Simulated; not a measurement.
System: C₃H₃, net charge -1, triplet state. 
Geometry from a B3LYP-D3(BJ)/def2-TZVP optimisation:
```xyz
6

C      0.7764     0.0035    -0.3005
C     -0.3682     0.7239     0.2261
C     -0.3765    -0.7306     0.1876
H      1.8265    -0.0107     0.0089
H     -1.0002     1.4469    -0.3062
H     -1.0166    -1.4171    -0.3820
```
Charge -1, spin multiplicity 3.

Basis-set convergence of Hartree-Fock and MP2 correlation energies (hartree) with the program. Correlated levels leave the core frozen; radicals and triplets are spin-unrestricted; no spin-orbit term is included. Non-relativistic. This anion needs diffuse functions, which these sets lack.

```json
[
 {"basis": "cc-pVDZ", "functions": "-", "E(HF)": "-115.13763", "E(corr, MP2)": "-0.38065"},
 {"basis": "cc-pVTZ", "functions": "132", "E(HF)": "(withheld)", "E(corr, MP2)": "(withheld)"}
]
```

Fill in the missing entries.


- cc-pVTZ, E(HF): -115.17288
- cc-pVTZ, E(corr, MP2): -0.46943
